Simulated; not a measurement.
All-electron atom: neutral copper in [Ar] 3d10 4s1.

Method: scalar-relativistic Kohn-Sham, BLYP, spin-polarised, spherical densities, finite nucleus; open shells are filled with parallel spins first; Fermi nuclear charge, rms radius 3.8823 fm; computed with a radial shooting solver on a logarithmic mesh with Libxc functionals.

Energy parts (hartree):
total: -1655.20790
kinetic: 1679.90692
electron-nucleus: -3985.07295
Hartree: 717.85631
exchange-correlation: -67.89818

Orbitals (lengths in bohr, moments of r in powers of bohr):
| orbital | occ. | eigenvalue (hartree) | <1/r> |
|---|---|---|---|
| 1s up | 1 | -325.3670 | 29.16 |
| 1s down | 1 | -325.3659 | 29.16 |
| 2s up | 1 | -39.05067 | 6.327 |
| 2s down | 1 | -39.05135 | 6.327 |
| 2p up | 3 | -33.71292 | 6.211 |
| 2p down | 3 | -33.71320 | 6.211 |
| 3s up | 1 | -4.20508 | 1.998 |
| 3s down | 1 | -4.20582 | 1.998 |
| 3p up | 3 | -2.64440 | 1.843 |
| 3p down | 3 | -2.64465 | 1.844 |
| 3d up | 5 | -0.18430 | 1.360 |
| 3d down | 5 | -0.17931 | 1.375 |
| 4s up | 1 | -0.18095 | 0.4495 |
| 4s down | 0 | -0.15681 | 0.4424 |

The highest occupied level is 3d down at -4.879 eV. Summed over all electrons, <r^2> = 31.35 bohr^2, which gives a Langevin (diamagnetic) susceptibility term of -24.8 x 10^-6 cm^3/mol. The density falls to 0.001 e/bohr^3 at r = 4.09 bohr. The spin density at the nucleus is 7.017 e/bohr^3 (1s 0.049, 2s 0.067, 3s -0.061, 4s 6.962).

The run behind this took 0.32 s of wall time on one thread (processor not recorded).
